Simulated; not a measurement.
Results at the PBE0-D4/def2-TZVP geometry: size of the dipole moment (PBE/def2-TZVPP) 0.86 D; LUMO energy (PBE0/def2-TZVPP) -1.28 eV; LUMO energy (ωB97M-V/def2-TZVPP) 0.43 eV.

**Question.** Which molecule gave them?
A. `O=C=N[SiH2]O`
B. `P[Se][SiH2][SeH]`
C. `[F][AlH][CH2][SiH3]`
D. `C1[SiH2][SiH2][Te]1`

**Answer.** D. The others give `[F][AlH][CH2][SiH3]`: 1.74, -1.05, 0.53; `P[Se][SiH2][SeH]`: 1.07, -0.96, 0.91; `O=C=N[SiH2]O`: 2.02, -0.13, 1.58.

Wall times of runs on species here: PBE0-D4/def2-TZVP vibrational analysis (3 runs), 2.4 to 7.7 min each. They ran on 2 to 4 threads of Arm Neoverse V1 or Intel Xeon Platinum 8259CL (where recorded). Some shared hosts; development build.
